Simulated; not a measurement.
Ga(F)2(OMe) (CH₃F₂GaO), SMILES C[O][Ga]([F])[F].

Geometry: ωB97X-D3(BJ)/def2-SVP. The values are those of a single conformer.

Two levels are set side by side: PBE/def2-SVPD and CAM-B3LYP/def2-SVPD. Energy differences of separate SCF runs at the same geometry; the states with an electron removed or added have multiplicity 2 and 2. Differences are taken from unrounded values.

```
quantity                           CAM-B3LYP    PBE  PBE minus CAM-B3LYP
---------------------------------  ---------  -----  -------------------
vertical ionisation energy (eV)        11.39  10.97                -0.42
vertical singlet–triplet gap (eV)       5.45   5.02                -0.44
```
